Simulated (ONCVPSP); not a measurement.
**Pseudopotential generation for zinc: ONCV, LDA (Perdew-Wang 92), scalar-relativistic.**

* Element: Zn (Z = 30)
* Generator: ONCVPSP 4.0.1
* Type: optimised norm-conserving Vanderbilt (ONCV)
* Functional: LDA (Perdew-Wang 92)
* Relativity: scalar-relativistic
* Frozen core: [Ne]
* Valence charge: 20
* Reference configuration: 3s2 3p6 3d10 4s2
* Partial waves: 3s+4s: rc 1.25 bohr, ncon 4, nbas 7, qcut 9.9 1/bohr, 2 projectors; 3p: rc 1.00 bohr, ncon 5, nbas 8, qcut 12.6 1/bohr, 2 projectors, debl 2.8 Ha; 3d: rc 0.75 bohr, ncon 4, nbas 9, qcut 16.7 1/bohr, local
* Local potential: the d channel
* Core correction: Teter function, fcfact 5, rcfact 1.55

In the p channel the program set the typed energies aside and used -3.060, 0.250 Ha.

All-electron outer shells of the reference configuration (LDA (PZ), scalar-relativistic, ld1.x):

| shell | level (eV) | outermost node (bohr) | outermost maximum (bohr) |
| --- | --- | --- | --- |
| 2p | -1003.46 | – | 0.15 |
| 3s | -128.62 | 0.28 | 0.59 |
| 3p | -83.26 | 0.25 | 0.59 |
| 3d | -10.42 | – | 0.56 |
| 4s | -6.23 | 0.85 | 2.09 |

(1) Estimate the cutoffs (Ha) at which the residual kinetic energy of the hardest occupied pseudo-wave falls to 1 and 0.1 mHa per electron.

(2) Does the potential have ghost states?

(3) Which valence shell sets the plane-wave cutoff?

(4) Tests: 3s2 3p6 3d10 4s1; 3s2 3p6 3d10 4s0; 3s2 3p6 3d9 4s0; 3s2 3p6 3d10 4s0 4p2. Which has the largest error in its energy relative to the reference configuration, and how large is it?

Answers

(1) 130 Ha and 339 Ha.

(2) Ghosts flagged at negative energy: p at -432.1 eV; GHOST(+) flagged for s at 239.0 eV. A true bound ghost makes a file unfit for plane-wave use.

(3) 3d: 130 Ha for 1 mHa per electron, against 48 Ha for 3p.

(4) 3s2 3p6 3d9 4s0, with -15 meV (all-electron minus pseudo) on +69.84 eV.

Time and hardware: the ONCVPSP run behind this took 5.1 s of wall time on one thread (processor not recorded).
